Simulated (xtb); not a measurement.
H₂Be, triplet, geometry from GFN2-xTB (such geometries of metal compounds can be far from the true shape) (a higher spin typed on purpose: for a closed-shell molecule this is an excited state).

Here is a job for xtb.
```
$ xtb mol.xyz --gfn 2 --uhf 2 --alpb dmso --json

# file mol.xyz
3

Be    -0.05315013     0.26940729     0.24031424
H      0.48591557    -1.04044807     0.16569329
H     -0.27331505    -0.03718111    -1.12695024
```

### Question
What does this run give for the partial charges in atom order, dipole moment, total energy?

### Answer

```
Property                                             Result
-----------------------------  ----------------------------
partial charges in atom order  Be1 0.39, H2 -0.20, H3 -0.20
dipole moment                                        0.10 D
total energy                                     -1.5587 Eh
```
